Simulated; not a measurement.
Reactions of `[Cl][GeH2][Cl]`.

Program: an electronic-structure code. Geometries: PBE0-D4/def2-TZVP. ΔE: electronic, gas phase. CCSD(T)/CBS adds triple-zeta CCSD(T) − MP2 to the extrapolated MP2 energy (def2 sets, frozen cores). This one scheme is used for every species. Functionals use def2-TZVPP. Open shells (•) are unrestricted, without spin–orbit coupling. For Ge outer-core shells are correlated without core-valence functions, which leaves a few kJ/mol of doubt a bond. Scalar relativity is left out up to krypton. One conformer a species, not always the lowest.

```csv
reaction,PBE0-D4 (eV),ωB97M-V (eV),CCSD(T)/CBS(def2) (eV)
`[Cl][GeH2][Cl]` + `N[SiH](F)Cl` → `F[SiH](Cl)[NH][GeH2][Cl]` + HCl,0.56,0.54,0.48
`[Cl][GeH2][Cl]` + `CN[SiH2]Cl` → `C[N]([SiH2]Cl)[GeH2][Cl]` + HCl,0.58,0.56,0.47
`[Cl][GeH2][Cl]` + `C[SiH3]` → `[SiH3][CH2][GeH2][Cl]` + HCl,0.79,0.79,0.71
`[Cl][GeH2][Cl]` + H₂ → `[Cl][GeH3]` + HCl,0.55,0.56,0.54
`[Cl][GeH2][Cl]` + `F[C](F)F`• → `[Cl][GeH][Cl]`• + `FC(F)F`,-1.11,-1.21,-1.10
`[Cl][GeH2][Cl]` + `O[SiH](S)Cl` → `O[SiH](Cl)[S][GeH2][Cl]` + HCl,0.13,0.17,0.12
`[Cl][GeH2][Cl]` + `O[SiH2]F` → `F[SiH2][O][GeH2][Cl]` + HCl,0.31,0.27,0.22
`[Cl][GeH2][Cl]` + `S[SiH2]Cl` → `Cl[SiH2][S][GeH2][Cl]` + HCl,0.14,0.18,0.13
```

Largest T1 diagnostic: 0.014, for `F[C](F)F`•.

Wall times of runs on species here: PBE0-D4/def2-TZVP vibrational analysis (14 runs), 0.15 s to 2.7 min each. They ran on 2 to 4 threads of Arm Neoverse V1 or Arm Neoverse V2 (where recorded). Some shared hosts; development build.
